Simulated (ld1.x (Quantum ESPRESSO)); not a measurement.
Nb (Z = 41): PAW pseudisation with LDA (PZ), scalar-relativistic reference atom.

The input file (ld1.x (Quantum ESPRESSO) 7.5):

```
&input
   title='Nb', zed=41., rel=1, dft='PZ', iswitch=3,
   config='[Kr] 4d3 5s0 5p0',
   nld=3, rlderiv=2.65, eminld=-8.0, emaxld=5.0, deld=0.04
 /
 &inputp
   pseudotype=3, lpaw=.true., tm=.true., lloc=-1, rcloc=1.80,
   nlcc=.true., rcore=1.20,
   which_augfun='BESSEL', rmatch_augfun=1.25,
   file_pseudopw='Nb.UPF', file_wfcaegen='ae.wfc', file_wfcncgen='nc.wfc', file_beta='beta', file_chi='chi', file_wfcusgen='us.wfc'
 /
6
4S  1  0   2.00   0.00  1.50  1.55  0.0
5S  2  0   0.00   0.00  1.50  1.55  0.0
4P  2  1   6.00   0.00  1.80  2.45  0.0
5P  3  1   0.00   0.00  1.80  2.45  0.0
4D  3  2   3.00   0.00  2.20  2.40  0.0
4D  3  2   0.00   1.00  2.20  2.40  0.0
 &test
   configts(1)='4s2 4p6 4d3 5s0 5p0'
 /
```

Command:

```bash
ld1.x < Nb.in > Nb.out
```

Output (shortened: banner, matrices, multipoles, cross overlaps and the repeated all-electron block are left out):

```
Program LD1 v.7.5
     --------------------------- All-electron run ----------------------------

     Nb
     scalar relativistic calculation

     atomic number is 41.00
     dft =PZ   lsd =0 sic =0 latt =0  beta=0.20 tr2=1.0E-14
     Exchange-correlation= PZ
                           (   1   1   0   0   0   0   0)
     mesh =1227 r(mesh) = 100.62774 a.u. xmin = -7.00 dx = 0.01250
     1 Ry =  13.60569312 eV, c = 137.03599908

     n l     nl                  e(Ry)          e(Ha)          e(eV)
     1 0     1S 1( 2.00)     -1381.7496      -690.8748    -18799.6616
     2 0     2S 1( 2.00)      -194.4470       -97.2235     -2645.5860
     2 1     2P 1( 6.00)      -173.8996       -86.9498     -2366.0239
     3 0     3S 1( 2.00)       -33.4887       -16.7444      -455.6370
     3 1     3P 1( 6.00)       -26.7728       -13.3864      -364.2627
     4 0     4S 1( 2.00)        -5.5869        -2.7934       -76.0132
     4 1     4P 1( 6.00)        -3.8230        -1.9115       -52.0149
     3 2     3D 1(10.00)       -15.7570        -7.8785      -214.3854
     4 2     4D 1( 3.00)        -1.4203        -0.7102       -19.3246
     5 0     5S 1( 0.00)        -1.2641        -0.6321       -17.1996
     5 1     5P 1( 0.00)        -0.9068        -0.4534       -12.3372

     final scf error:  2.6E-15 reached in  19 iterations

     Etot =   -7629.531570 Ry,   -3814.765785 Ha, -103805.065210 eV

     Ekin =    7853.399124 Ry,    3926.699562 Ha,  106850.938460 eV
     Encl =  -18339.254925 Ry,   -9169.627463 Ha, -249518.274618 eV
     Eh   =    3084.471156 Ry,    1542.235578 Ha,   41966.368000 eV
     Exc  =    -228.146925 Ry,    -114.073463 Ha,   -3104.097052 eV

     normalization and overlap integrals

     s(1S/1S) =  1.000000  <r> =   0.0361  <r2> =    0.0018  r(max) =   0.0235
     s(2S/2S) =  1.000000  <r> =   0.1582  <r2> =    0.0295  r(max) =   0.1335
     s(2P/2P) =  1.000000  <r> =   0.1378  <r2> =    0.0232  r(max) =   0.1066
     s(3S/3S) =  1.000000  <r> =   0.4441  <r2> =    0.2261  r(max) =   0.3961
     s(3P/3P) =  1.000000  <r> =   0.4464  <r2> =    0.2322  r(max) =   0.3912
     s(4S/4S) =  1.000000  <r> =   1.1534  <r2> =    1.5092  r(max) =   1.0242
     s(4P/4P) =  1.000000  <r> =   1.2902  <r2> =    1.9087  r(max) =   1.1179
     s(3D/3D) =  1.000000  <r> =   0.4333  <r2> =    0.2265  r(max) =   0.3325
     s(4D/4D) =  1.000000  <r> =   1.8560  <r2> =    4.1020  r(max) =   1.4534
     s(5S/5S) =  1.000000  <r> =   3.0126  <r2> =   10.1811  r(max) =   2.7154
     s(5P/5P) =  1.000000  <r> =   3.5929  <r2> =   14.5205  r(max) =   3.2347

     ------------------------ End of All-electron run ------------------------

     --------------------- Generating PAW atomic setup --------------------

      Generating local potential from pseudized AE potential:
      Matching radius rcloc =   1.8000

      Local pseudo, rcloc= 1.798 Estimated cut-off energy=     7.30 Ry

      Computing core charge for nlcc:

       r > 1.20 : true rho core
       r < 1.20 : rho core = a sin(br)/r    a=   0.83  b=   2.36

      Integrated core pseudo-charge :   0.49
      Wfc-us  4S rcutus= 1.547  Estimated cut-off energy=    21.73 Ry
      Wfc-us  5S rcutus= 1.547  Estimated cut-off energy=    40.22 Ry
      Wfc-us  4P rcutus= 2.426  Estimated cut-off energy=    14.91 Ry
      Wfc-us  5P rcutus= 2.426  Estimated cut-off energy=    28.29 Ry
      Wfc-us  4D rcutus= 2.426  Estimated cut-off energy=    19.86 Ry
      Wfc-us  4D rcutus= 2.426  Estimated cut-off energy=    36.91 Ry

     Required augmentation: BESSEL   radius:    1.250000
     Suggested rho cutoff for augmentation:  63.44 Ry

     Estimated PAW energy = -323.710435 Ryd

     ------------------- End of pseudopotential generation -------------------

     Computing logarithmic derivative in   2.66498
     Computing logarithmic derivative in   2.66498
     Computing the partial wave expansion
     R is outside the sphere for l=    0 j= 0.00
     R is outside the sphere for l=    0 j= 0.00
     R is outside the sphere for l=    1 j= 0.00
     R is outside the sphere for l=    1 j= 0.00
     R is outside the sphere for l=    2 j= 0.00
     R is outside the sphere for l=    2 j= 0.00

     ---------------------- Testing the pseudopotential ----------------------

     Nb
     scalar relativistic calculation

     atomic number is 41.00   valence charge is 13.00
     dft = SLA  PZ   NOGX NOGC   lsd =0 sic =0 latt =0  beta=0.20 tr2=1.0E-14
     mesh =1227 r(mesh) = 100.62774 xmin = -7.00 dx = 0.01250

     n l     nl             e AE (Ry)        e PS (Ry)    De AE-PS (Ry)
     1 0     4S   1( 2.00)       -5.58687       -5.58686       -0.00000
     2 1     4P   1( 6.00)       -3.82303       -3.82303       -0.00000
     3 2     4D   1( 3.00)       -1.42034       -1.42034        0.00000
     2 0     5S   1( 0.00)       -1.26415       -1.26414       -0.00001
     3 1     5P   1( 0.00)       -0.90677       -0.90676       -0.00000

     eps = 1.0E-16  iter =  6

     Etot =   -7629.531570 Ry,   -3814.765785 Ha, -103805.065210 eV
     Etotps =  -323.710433 Ry,    -161.855216 Ha,   -4404.304810 eV

     Ekin =     162.947977 Ry,      81.473988 Ha,    2217.020169 eV
     Encl =    -336.238744 Ry,    -168.119372 Ha,   -4574.761166 eV
     Ehrt =      77.727260 Ry,      38.863630 Ha,    1057.533248 eV
     Ecxc =    -228.146926 Ry,    -114.073463 Ha,   -3104.097061 eV
     (Ecc =      -0.338931 Ry,      -0.169465 Ha,      -4.611388 eV)

     ---------------------- End of pseudopotential test ----------------------
```

The ghost test of this file was not conclusive. Its overlap operator is not positive definite in a basis up to 400 Ry (lowest eigenvalue p -0.66, d -29.51), so the file is unfit for use: the generalised eigenproblem breaks down once the basis is large enough, and its test numbers describe a broken file.

Generation and configuration tests took about 2.1 s on one core of a shared server CPU.

Transferability test of the new file with ld1.x, input:

```
&input
   title='Nb', zed=41., rel=1, dft='PZ', iswitch=2,
   config='[Kr] 4d3 5s0 5p0'
 /
 &test
   file_pseudo='Nb.UPF', nconf=10,
   configts(1)='4s2 4p6 4d3 5s0 5p0',
   configts(2)='4s2 4p6 4d4 5s1 5p0',
   configts(3)='4s2 4p6 4d4 5s0 5p0',
   configts(4)='4s2 4p6 4d2 5s0 5p0',
   configts(5)='4s2 4p6 4d3 5s1 5p0',
   configts(6)='4s2 4p6 4d4 5s0 5p1',
   configts(7)='4s2 4p5 4d4 5s1 5p0',
   configts(8)='4s2 4p6 4d1 5s0 5p0',
   configts(9)='4s2 4p6 4d3 5s0 5p0', lsdts(9)=1,
   configts(10)='4s2 4p6 4d4 5s1 5p0', lsdts(10)=1
 /
```

```bash
ld1.x < Nb.test.in > Nb.test.out
```

Pseudopotential blocks of its output, shortened (energy terms left out):

```
     ---------------------- Testing the pseudopotential ----------------------

     n l     nl             e AE (Ry)        e PS (Ry)    De AE-PS (Ry)
     1 0     4S   1( 2.00)       -5.58687       -5.58686       -0.00000
     2 1     4P   1( 6.00)       -3.82303       -3.82303       -0.00000
     3 2     4D   1( 3.00)       -1.42034       -1.42034        0.00000
     2 0     5S   1( 0.00)       -1.26415       -1.26414       -0.00001
     3 1     5P   1( 0.00)       -0.90677       -0.90676       -0.00000

     eps = 1.5E-16  iter =  6

     Etot =   -7629.531570 Ry,   -3814.765785 Ha, -103805.065210 eV
     Etotps =  -323.710433 Ry,    -161.855216 Ha,   -4404.304810 eV

     ---------------------- End of pseudopotential test ----------------------

          ---------------------- Testing the pseudopotential ----------------------

     n l     nl             e AE (Ry)        e PS (Ry)    De AE-PS (Ry)
     1 0     4S   1( 2.00)       -4.29682       -4.30465        0.00783  !
     2 1     4P   1( 6.00)       -2.54375       -2.54622        0.00247
     3 2     4D   1( 4.00)       -0.23598       -0.23267       -0.00331
     2 0     5S   1( 1.00)       -0.30884       -0.30709       -0.00175
     3 1     5P   1( 0.00)       -0.08998       -0.09183        0.00185

     eps = 4.2E-15  iter = 32

     Etot =   -7631.089184 Ry,   -3815.544592 Ha, -103826.257637 eV
     Etotps =  -325.265440 Ry,    -162.632720 Ha,   -4425.461764 eV
     dEtot_ae =      -1.557615 Ry
     dEtot_ps =      -1.555007 Ry,   Delta E=      -0.002607 Ry

     ---------------------- End of pseudopotential test ----------------------

          ---------------------- Testing the pseudopotential ----------------------

     n l     nl             e AE (Ry)        e PS (Ry)    De AE-PS (Ry)
     1 0     4S   1( 2.00)       -4.77450       -4.78429        0.00978  !
     2 1     4P   1( 6.00)       -3.02347       -3.02718        0.00371
     3 2     4D   1( 4.00)       -0.70195       -0.69983       -0.00212
     2 0     5S   1( 0.00)       -0.71540       -0.71340       -0.00200
     3 1     5P   1( 0.00)       -0.43483       -0.43701        0.00218

     eps = 9.1E-15  iter = 26

     Etot =   -7630.580857 Ry,   -3815.290429 Ha, -103819.341497 eV
     Etotps =  -324.758982 Ry,    -162.379491 Ha,   -4418.571052 eV
     dEtot_ae =      -1.049288 Ry
     dEtot_ps =      -1.048549 Ry,   Delta E=      -0.000738 Ry

     ---------------------- End of pseudopotential test ----------------------

          ---------------------- Testing the pseudopotential ----------------------

     n l     nl             e AE (Ry)        e PS (Ry)    De AE-PS (Ry)
     1 0     4S   1( 2.00)       -6.54292       -6.52961       -0.01331  !
     2 1     4P   1( 6.00)       -4.75863       -4.74993       -0.00869  !
     3 2     4D   1( 2.00)       -2.26311       -2.25944       -0.00367
     2 0     5S   1( 0.00)       -1.89165       -1.89197        0.00032
     3 1     5P   1( 0.00)       -1.46218       -1.46721        0.00502  !

     eps = 2.7E-15  iter = 23

     Etot =   -7627.698951 Ry,   -3813.849476 Ha, -103780.131168 eV
     Etotps =  -321.879084 Ry,    -160.939542 Ha,   -4379.388046 eV
     dEtot_ae =       1.832618 Ry
     dEtot_ps =       1.831348 Ry,   Delta E=       0.001270 Ry

     ---------------------- End of pseudopotential test ----------------------

          ---------------------- Testing the pseudopotential ----------------------

     n l     nl             e AE (Ry)        e PS (Ry)    De AE-PS (Ry)
     1 0     4S   1( 2.00)       -4.99056       -4.99139        0.00083
     2 1     4P   1( 6.00)       -3.22824       -3.22844        0.00021
     3 2     4D   1( 3.00)       -0.85315       -0.85195       -0.00120
     2 0     5S   1( 1.00)       -0.79358       -0.79278       -0.00080
     3 1     5P   1( 0.00)       -0.49282       -0.49255       -0.00027

     eps = 2.2E-15  iter = 19

     Etot =   -7630.559261 Ry,   -3815.279630 Ha, -103819.047656 eV
     Etotps =  -324.737777 Ry,    -162.368889 Ha,   -4418.282540 eV
     dEtot_ae =      -1.027691 Ry
     dEtot_ps =      -1.027344 Ry,   Delta E=      -0.000347 Ry

     ---------------------- End of pseudopotential test ----------------------

          ---------------------- Testing the pseudopotential ----------------------

     n l     nl             e AE (Ry)        e PS (Ry)    De AE-PS (Ry)
     1 0     4S   1( 2.00)       -4.38811       -4.40690        0.01879  !
     2 1     4P   1( 6.00)       -2.63554       -2.64442        0.00888  !
     3 2     4D   1( 4.00)       -0.31920       -0.31766       -0.00154
     2 0     5S   1( 0.00)       -0.36940       -0.36622       -0.00318
     3 1     5P   1( 1.00)       -0.13900       -0.14035        0.00135

     eps = 3.6E-15  iter = 28

     Etot =   -7630.865136 Ry,   -3815.432568 Ha, -103823.209299 eV
     Etotps =  -325.045363 Ry,    -162.522681 Ha,   -4422.467456 eV
     dEtot_ae =      -1.333566 Ry
     dEtot_ps =      -1.334930 Ry,   Delta E=       0.001364 Ry

     ---------------------- End of pseudopotential test ----------------------
```

The test run then stopped with an error in new_paw_hamiltonian: “negative rho”.
